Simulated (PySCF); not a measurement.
Members of one family of related compounds. Theory: PySCF, TDDFT wB97X-D/def2-SVPD, vertical, gas phase, core orbitals frozen in the response. Geometries: PBE0-D3(BJ)/def2-SVP; one conformer of each isolated species. Triplets are in the Tamm–Dancoff approximation. 'Strongest' means the level of largest summed f among the lowest 10 singlets; it needn't be the same kind of state in each.

**Question.** Rank by computed lowest triplet energy, highest first.
A. `[SiH3]O[SiH]1CCCC1`
B. `c1csc([SiH]2CCCC2)c1`
C. `FB([SiH]1CCCC1)F`
D. `CO[SiH]1CCCC1`
E. `O=C(O)[SiH]1CCCC1`
F. `C1CCC[SiH]1C=C`

**Answer.** D (7.13 eV), A (6.96 eV), C (5.07 eV), E (4.38 eV), F (4.18 eV), B (3.71 eV).

| SMILES | T1 (eV) | α (au) | f (S1) | strongest (eV) | first f ≥ 0.01 (nm) | HOMO (eV) | S1 mainly |
| --- | --- | --- | --- | --- | --- | --- | --- |
| CO[SiH]1CCCC1 | 7.13 | 86.6 | 0.000 | 8.47 | 161 | -9.42 | H→L+1 (59%) |
| [SiH3]O[SiH]1CCCC1 | 6.96 | 99.4 | 0.000 | 8.72 | 153 | -9.61 | H→L (73%) |
| FB(F)[SiH]1CCCC1 | 5.07 | 85.1 | 0.045 | 6.76 | 199 | -10.13 | H-1→L (55%) |
| O=C(O)[SiH]1CCCC1 | 4.38 | 89.7 | 0.004 | 7.19 | 172 | -9.53 | H→L (90%) |
| C=C[SiH]1CCCC1 | 4.18 | 94.8 | 0.005 | 6.50 | 191 | -9.26 | H-1→L (61%) |
| c1csc([SiH]2CCCC2)c1 | 3.71 | 132.7 | 0.200 | 5.48 | 226 | -8.56 | H→L (91%) |

H and L stand for HOMO and LUMO.


Run times: 6 timed runs behind this (TDDFT wB97X-D/def2-SVPD; inputs of 17 to 22 atoms) took 3.1 to 6.8 min of wall time each (median 5.4 min), on one thread of various Arm Neoverse processors. The hosts were shared with other jobs.
